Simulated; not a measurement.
**Abstraction of Cl: CHCl2I + C4H9 → CHClI + C4H9Cl**

Gas-phase species: CHCl2I (dichloroiodomethane) `ClC(Cl)I`, singlet; C4H9 `C[CH]CC`, doublet; CHClI `Cl[CH]I`, doublet; C4H9Cl (2-chlorobutane) `CCC(C)Cl`, singlet. A radical takes Cl: the energy is the difference in strength between two C–Cl bonds in different surroundings.

Shapes, held fixed at every level: PBE0-D4/def2-TZVP. Flexible molecules stand in one conformer, not always the lowest. Programs: an electronic-structure code. The zero-point and thermal change to 298 K, harmonic and unscaled (PBE0-D4/def2-TZVP), is +4.3 kJ/mol.

Q: Estimate ΔH(298 K) of this reaction.

A: The highest level, CCSD(T)/def2-TZVPP, gives ΔH(298 K) = -52.0 kJ/mol; the levels span -53.0 to -45.8. The column of differences is taken from that level and isn't an error. No measured value is set beside it here. Spin contamination: CHClI (⟨S²⟩ up to 0.78). Open shells run unrestricted. For atoms past krypton def2 sets carry core potentials with scalar relativity. Outer-core shells of I are correlated, in sets that cover them unevenly.

| level | kind | ΔH(298 K) (kJ/mol) | less CCSD(T)/def2-TZVPP |
| --- | --- | --- | --- |
| MP2/def2-TZVPP | perturbation theory | -45.8 | +6.2 |
| HF/def2-SVP | Hartree–Fock | -50.6 | +1.4 |
| r2SCAN-D4/def2-TZVPP | meta-GGA | -46.2 | +5.8 |
| B3LYP-D4/def2-TZVPP | global hybrid | -45.8 | +6.2 |
| PBE0-D4/def2-TZVPP | global hybrid | -47.0 | +5.0 |
| r2SCAN0-D4/def2-TZVPP | global hybrid | -48.7 | +3.3 |
| CCSD/def2-SVP | coupled cluster or CI | -53.0 | -1.0 |
| CCSD(T)/def2-TZVPP | coupled cluster or CI | -52.0 | 0.0 |

Timing: 28 timed runs behind this (inputs of 4 to 14 atoms) took 2.2 s to 24 min of wall time each (median 5.5 s), on 2 to 4 threads of Arm Neoverse V1 or Arm Neoverse V2 (where recorded). For example: PBE0-D4/def2-TZVPP single point (4 runs), 2.6 to 4.7 s each; CCSD(T)/def2-TZVPP single point (4 runs), 27 s to 24 min each. This isn't a like-for-like benchmark. Some hosts were shared with other jobs. The program was a development build.
